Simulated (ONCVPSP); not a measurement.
**PBEsol ONCV dataset for Ce, scalar-relativistic all-electron reference.**

ONCVPSP 4.0.1 was run on this input:

```
# ATOM AND REFERENCE CONFIGURATION
# atsym  z   nc   nv     iexc    psfile
  Ce 58.00    9    5  -116133      upf
#
#   n    l    f
    1    0    2.00
    2    0    2.00
    2    1    6.00
    3    0    2.00
    3    1    6.00
    3    2   10.00
    4    0    2.00
    4    1    6.00
    4    2   10.00
    4    3    0.50
    5    0    2.00
    5    1    6.00
    5    2    1.50
    6    0    2.00
#
# PSEUDOPOTENTIAL AND OPTIMIZATION
# lmax
    3
#
#   l,   rc,      ep,       ncon, nbas, qcut
    0    2.75    0.00    4    7    4.60
    1    1.95    0.00    4    7    4.20
    2    2.30    0.00    5    8    5.00
    3    1.60    0.00    5    9   12.20
#
# LOCAL POTENTIAL
# lloc, lpopt,  rc(5),   dvloc0
    4    5    1.30    1.00
#
# VANDERBILT-KLEINMAN-BYLANDER PROJECTORs
# l, nproj, debl
    0    2    3.40
    1    1    1.80
    2    2    2.10
    3    2    2.80
#
# MODEL CORE CHARGE
# icmod, fcfact, rcfact
    3    2.00    1.50
#
# LOG DERIVATIVE ANALYSIS
# epsh1, epsh2, depsh
   -3.00    5.00    0.02
#
# OUTPUT GRID
# rlmax, drl
    6.00    0.01
#
# TEST CONFIGURATIONS
# ncnf
    4
# nvcnf
#   n    l    f
    5
    4    3    1.00
    5    0    2.00
    5    1    6.00
    5    2    1.00
    6    0    2.00
#
    5
    4    3    1.00
    5    0    2.00
    5    1    6.00
    5    2    1.00
    6    0    1.00
#
    5
    4    3    1.00
    5    0    2.00
    5    1    6.00
    5    2    1.00
    6    0    0.00
#
    6
    4    3    1.00
    5    0    2.00
    5    1    6.00
    5    2    0.00
    6    0    2.00
    6    1    1.00
#
```

Command:

```bash
oncvpsp.x < Ce.dat > Ce.out
```

Output (shortened: citation, most of the input echo, consistency checks and plot data are left out):

```
ONCVPSP  (Optimized Norm-Conservinng Vanderbilt PSeudopotential)
scalar-relativistic version 4.0.1

#   n    l    f        energy (Ha)
    1    0    2.00    -1.4793951E+03
    2    0    2.00    -2.3700548E+02
    2    1    6.00    -2.1230155E+02
    3    0    2.00    -5.1161627E+01
    3    1    6.00    -4.3306302E+01
    3    2   10.00    -3.2140641E+01
    4    0    2.00    -1.0460985E+01
    4    1    6.00    -7.8920280E+00
    4    2   10.00    -4.1936235E+00
    4    3    0.50    -3.0625062E-01
    5    0    2.00    -1.5530719E+00
    5    1    6.00    -9.0072065E-01
    5    2    1.50    -1.3152681E-01
    6    0    2.00    -1.4355539E-01

Reference configufation results
  iterations    27
  all-electron total energy (Ha)   -8.85703210D+03

Begin loop to  construct optimized pseudo wave functions
and semi-local pseudopoentials for all angular momenta

Calculating optimized projector #   1

 for l=   0

    Fraction of norm inside rc  0.982890
    Optimizing pswf for qcut=   4.60 a_B^-1,  ecut=  10.59 Ha
    Residual kinetic energy error=  7.39D-07 Ha

    Energy error per electron        Cutoff
         Ha          eV             Ha
         0.01000     0.27211        2.55
         0.00100     0.02721        6.29
         0.00010     0.00272        8.06
         0.00001     0.00027        9.18

Calculating optimized projector #   2

 for l=   0

    Fraction of norm inside rc  0.127145
    Optimizing pswf for qcut=   4.60 a_B^-1,  ecut=  10.59 Ha
    Residual kinetic energy error=  4.61D-06 Ha

    Energy error per electron        Cutoff
         Ha          eV             Ha
         0.01000     0.27211        2.00
         0.00100     0.02721        6.39
         0.00010     0.00272        8.46
         0.00001     0.00027       10.03

Calculating optimized projector #   1

 for l=   1

    Fraction of norm inside rc  0.688701
    Optimizing pswf for qcut=   4.21 a_B^-1,  ecut=   8.85 Ha
    Residual kinetic energy error=  3.69D-03 Ha

    Energy error per electron        Cutoff
         Ha          eV             Ha
         0.01000     0.27211        4.39
         0.00100     0.02721       22.77
         0.00010     0.00272       37.21
         0.00001     0.00027       46.78

   Wellstate for l =  2  n =  7
     eigenvalue =   1.9685
     asymptotic potential =   2.4685
     half-point radius =  4.3238

Calculating optimized projector #   1

 for l=   2

    Fraction of norm inside rc  0.399354
    Optimizing pswf for qcut=   5.00 a_B^-1,  ecut=  12.48 Ha
    Residual kinetic energy error=  3.15D-05 Ha

    Energy error per electron        Cutoff
         Ha          eV             Ha
         0.01000     0.27211        4.65
         0.00100     0.02721        6.26
         0.00010     0.00272        7.89
         0.00001     0.00027       28.20

Calculating optimized projector #   2

 for l=   2

    Fraction of norm inside rc  0.139478
    Optimizing pswf for qcut=   5.00 a_B^-1,  ecut=  12.48 Ha
    Residual kinetic energy error=  1.06D-04 Ha

    Energy error per electron        Cutoff
         Ha          eV             Ha
         0.01000     0.27211        6.14
         0.00100     0.02721        7.86
         0.00010     0.00272       12.82
         0.00001     0.00027       47.25

   Wellstate for l =  3  n =  6
     eigenvalue =   2.4937
     asymptotic potential =   2.9937
     half-point radius =  3.3056

Calculating optimized projector #   1

 for l=   3

    Fraction of norm inside rc  0.858475
    Optimizing pswf for qcut=  12.20 a_B^-1,  ecut=  74.37 Ha
    Residual kinetic energy error=  1.61D-06 Ha

    Energy error per electron        Cutoff
         Ha          eV             Ha
         0.01000     0.27211       51.63
         0.00100     0.02721       59.57
         0.00010     0.00272       65.73
         0.00001     0.00027       70.42

Calculating optimized projector #   2

 for l=   3

    Fraction of norm inside rc  0.140564
    Optimizing pswf for qcut=  12.20 a_B^-1,  ecut=  74.37 Ha
    Residual kinetic energy error=  1.68D-05 Ha

    Energy error per electron        Cutoff
         Ha          eV             Ha
         0.01000     0.27211       53.19
         0.00100     0.02721       62.29
         0.00010     0.00272       69.31
         0.00001     0.00027       85.13

Construct Vanderbilt / Kleinmman-Bylander projectors

B matrix Hermiticity error, ll=   0
   1   2    1.0086E-04

  Orthonormal projector coefficients  8.1617E+00  9.6285E-01

B matrix Hermiticity error, ll=   2
   1   2   -1.3337E-04

  Orthonormal projector coefficients  4.4035E+00  4.9103E-01

B matrix Hermiticity error, ll=   3
   1   2   -3.8584E-04

  Orthonormal projector coefficients -1.3773E+01 -4.3666E+00

Model core correction analysis
  based on d2Exc/dn_idn_j

d2excae - all-electron derivatives

   -1.959208D-02   -1.390341D-02   -1.067261D-02   -4.286978D-03
   -1.432056D-03
   -1.390301D-02   -2.577194D-02   -2.252531D-02   -9.685124D-03
   -1.757798D-03
   -1.067235D-02   -2.252540D-02   -2.229488D-02   -1.297315D-02
   -2.731292D-03
   -4.286811D-03   -9.685111D-03   -1.297298D-02   -1.729470D-02
   -1.270059D-02
   -1.431957D-03   -1.757744D-03   -2.731013D-03   -1.269659D-02
   -2.315654D-02

d2excps - pseudofunction derivatives with no core correction

   -8.764345D-02   -4.396498D-02   -2.346027D-02   -6.540626D-03
   -4.112464D-03
   -4.399260D-02   -3.587866D-02   -2.521311D-02   -1.017096D-02
   -2.886060D-03
   -2.346483D-02   -2.521362D-02   -2.490277D-02   -1.383201D-02
   -3.009769D-03
   -6.541253D-03   -1.017103D-02   -1.383185D-02   -1.749321D-02
   -1.277475D-02
   -4.115316D-03   -2.886710D-03   -3.009502D-03   -1.277075D-02
   -2.325585D-02

rms 2nd derivative error    1.663718E-02

rmatch, rhocmatch    1.1656    3.8215

Teter function model core charge with specified parameters

d2excps - pseudofunction derivatives with core correction

   -5.626257D-02   -3.063216D-02   -1.696881D-02   -5.276266D-03
   -2.942158D-03
   -3.063496D-02   -2.606557D-02   -2.088935D-02   -9.171041D-03
   -2.069293D-03
   -1.697089D-02   -2.088926D-02   -2.204559D-02   -1.309996D-02
   -2.722173D-03
   -5.276563D-03   -9.170898D-03   -1.309975D-02   -1.731995D-02
   -1.272433D-02
   -2.942366D-03   -2.069245D-03   -2.721889D-03   -1.272032D-02
   -2.318217D-02

rms 2nd derivative error    8.936727E-03

Pseudoatom total energy  -39.125635

Diagnostic tests using Vanderbilt-Kleinman-Bylander pseudopotentials
  1 or more projectors used as specified by nproj input data

   l    rcore       rmatch      e in        delta e   norm test  slope test

   0   2.7584376   2.8421897  -1.5530719   0.0000002   1.0000695   1.0000589
   0   2.7584376   2.8421897  -0.1435554   0.0000005   1.0000110   1.0000074

   1   1.9614546   2.0210086  -0.9007206  -0.0000052   0.9999973   1.0000104

   2   2.3052803   2.3752736  -0.1315268   0.0000010   1.0000306   1.0000364
   2   2.3052803   2.3752736   1.9684732   0.0000216   1.0002294   1.0002294

   3   1.6004677   1.6490614  -0.3062506   0.0000004   1.0001644   1.0001642
   3   1.6004677   1.6490614   2.4937494   0.0000939   1.0001977   1.0001977

 Testing for bound ghosts
   n   l    E NL Schr. Eq   E Basis Diag.   E Cutoff

   1   0       -1.553072       -1.553068     25.17
       0                       -0.839188     25.17  WARNING - GHOST(-)
   2   0       -0.143555       -0.136491     25.17

   2   1       -0.900726       -0.900574     40.18

   3   2       -0.131526       -0.126790     64.65

   4   3       -0.306250       -0.305581    192.86

 Testing for highly-localized positive-energy ghosts
       l    <radius>/rc     E Basis Diag.   E Cutoff

Test configuration 0

   n   l     f        eae           eps        diff
   1   0  2.0000-1479.39506096
   2   0  2.0000 -237.00547570
   2   1  6.0000 -212.30155280
   3   0  2.0000  -51.16162728
   3   1  6.0000  -43.30630221
   3   2 10.0000  -32.14064142
   4   0  2.0000  -10.46098512
   4   1  6.0000   -7.89202797
   4   2 10.0000   -4.19362355
   4   3  0.5000   -0.30625062   -0.30625024    3.81D-07
   5   0  2.0000   -1.55307187   -1.55307166    2.11D-07
   5   1  6.0000   -0.90072065   -0.90072583   -5.18D-06
   5   2  1.5000   -0.13152681   -0.13152585    9.64D-07
   6   0  2.0000   -0.14355539   -0.14355491    4.75D-07

    Total energies and differences
      AE_ref= -8.85703210D+03  AE_tst= -8.85703210D+03  dif=  0.00D+00
      PS_ref= -3.91256346D+01  PS_tst= -3.91256346D+01  dif= -7.11D-14
      PSP excitation error=  7.11D-14

Test configuration 1

   n   l     f        eae           eps        diff
   1   0  2.0000-1479.26609353
   2   0  2.0000 -236.86337912
   2   1  6.0000 -212.16169766
   3   0  2.0000  -50.99695435
   3   1  6.0000  -43.14214780
   3   2 10.0000  -31.97864035
   4   0  2.0000  -10.31169821
   4   1  6.0000   -7.74718653
   4   2 10.0000   -4.05703306
   4   3  1.0000   -0.19929244   -0.21203985   -1.27D-02
   5   0  2.0000   -1.49249139   -1.48516654    7.32D-03
   5   1  6.0000   -0.85350157   -0.85525953   -1.76D-03
   5   2  1.0000   -0.11293552   -0.11447414   -1.54D-03
   6   0  2.0000   -0.13855678   -0.13799718    5.60D-04

    Total energies and differences
      AE_ref= -8.85703210D+03  AE_tst= -8.85709784D+03  dif= -6.57D-02
      PS_ref= -3.91256346D+01  PS_tst= -3.91936170D+01  dif= -6.80D-02
      PSP excitation error=  2.24D-03

Test configuration 2

   n   l     f        eae           eps        diff
   1   0  2.0000-1479.48567196
   2   0  2.0000 -237.08205517
   2   1  6.0000 -212.38042259
   3   0  2.0000  -51.21548495
   3   1  6.0000  -43.36068182
   3   2 10.0000  -32.19715395
   4   0  2.0000  -10.53009734
   4   1  6.0000   -7.96555743
   4   2 10.0000   -4.27530756
   4   3  1.0000   -0.41689111   -0.43104052   -1.41D-02
   5   0  2.0000   -1.71016152   -1.70348181    6.68D-03
   5   1  6.0000   -1.07056202   -1.07226016   -1.70D-03
   5   2  1.0000   -0.31549597   -0.31698191   -1.49D-03
   6   0  1.0000   -0.31301902   -0.31228395    7.35D-04

    Total energies and differences
      AE_ref= -8.85703210D+03  AE_tst= -8.85687355D+03  dif=  1.59D-01
      PS_ref= -3.91256346D+01  PS_tst= -3.89699371D+01  dif=  1.56D-01
      PSP excitation error=  2.85D-03

Test configuration 3

   n   l     f        eae           eps        diff
   1   0  2.0000-1479.74220500
   2   0  2.0000 -237.33729388
   2   1  6.0000 -212.63572931
   3   0  2.0000  -51.47034267
   3   1  6.0000  -43.61554524
   3   2 10.0000  -32.45201665
   4   0  2.0000  -10.78456376
   4   1  6.0000   -8.21996346
   4   2 10.0000   -4.52953901
   4   3  1.0000   -0.66956148   -0.68579586   -1.62D-02
   5   0  2.0000   -1.96251852   -1.95690604    5.61D-03
   5   1  6.0000   -1.32083019   -1.32258948   -1.76D-03
   5   2  1.0000   -0.54453599   -0.54602941   -1.49D-03

    Total energies and differences
      AE_ref= -8.85703210D+03  AE_tst= -8.85646791D+03  dif=  5.64D-01
      PS_ref= -3.91256346D+01  PS_tst= -3.85649808D+01  dif=  5.61D-01
      PSP excitation error=  3.54D-03

Test configuration 4

   n   l     f        eae           eps        diff
   1   0  2.0000-1479.37974321
   2   0  2.0000 -236.98070672
   2   1  6.0000 -212.27881801
   3   0  2.0000  -51.11277231
   3   1  6.0000  -43.25796753
   3   2 10.0000  -32.09487839
   4   0  2.0000  -10.42662014
   4   1  6.0000   -7.86214579
   4   2 10.0000   -4.17221256
   4   3  1.0000   -0.31158516   -0.31546533   -3.88D-03
   5   0  2.0000   -1.60340427   -1.58945850    1.39D-02
   5   1  6.0000   -0.95783247   -0.95515980    2.67D-03
   6   0  2.0000   -0.18315762   -0.18037778    2.78D-03
   6   1  1.0000   -0.07981944   -0.08186876   -2.05D-03

    Total energies and differences
      AE_ref= -8.85703210D+03  AE_tst= -8.85701268D+03  dif=  1.94D-02
      PS_ref= -3.91256346D+01  PS_tst= -3.91101255D+01  dif=  1.55D-02
      PSP excitation error=  3.91D-03
```

Note: ghosts flagged at negative energy: s at -22.8 eV; no localised positive-energy state flagged. A true bound ghost makes a file unfit for plane-wave use.

The run took about 6 s on one core of a shared server CPU.
